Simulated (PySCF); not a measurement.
Stepwise substitution at one centre (Al N(CH3)2-I). All species are isolated molecules in the gas phase. One relaxed conformer stands for each flexible species; it need not be the lowest. Strings in code marks are SMILES.

Level of theory: B3LYP-D3(BJ)/def2-TZVP // B3LYP-D3(BJ)/def2-SVP in PySCF 2.14.0. B3LYP has the VWN-RPA correlation part, as in Gaussian. Excitations are Tamm–Dancoff values on a coarser integration grid. The basis has no diffuse functions, so Rydberg states are missing or too high.

```tsv
species	S1 oscillator strength	S1–T1 gap (TDA) (eV)	HOMO–LUMO gap (eV)	T1 excitation (TDA) (eV)
0 of 3 N(CH3)2 replaced by I (`[N](C)([Al]([N](C)C)[N](C)C)C`)	…	…	5.75	…
1 of 3 N(CH3)2 replaced by I (`C[N](C)[Al]([I])[N](C)C` (C–N–Al–I torsion -20°, I–Al–N–C torsion -20°))	0.004	0.22	…	4.25
2 of 3 N(CH3)2 replaced by I (`C[N](C)[Al]([I])[I]` (C–N–Al–I torsion 0°))	0.002	0.27	5.21	3.99
3 of 3 N(CH3)2 replaced by I (`[I][Al]([I])[I]`)	0.000	0.27	5.24	4.09
```

### Question
Complete the blanks.

### Answer

- 0 of 3 N(CH3)2 replaced by I (`[N](C)([Al]([N](C)C)[N](C)C)C`), S1 oscillator strength: 0.000
- 0 of 3 N(CH3)2 replaced by I (`[N](C)([Al]([N](C)C)[N](C)C)C`), S1–T1 gap (TDA) (eV): 0.18
- 0 of 3 N(CH3)2 replaced by I (`[N](C)([Al]([N](C)C)[N](C)C)C`), T1 excitation (TDA) (eV): 4.57
- 1 of 3 N(CH3)2 replaced by I (`C[N](C)[Al]([I])[N](C)C` (C–N–Al–I torsion -20°, I–Al–N–C torsion -20°)), HOMO–LUMO gap (eV): 5.50
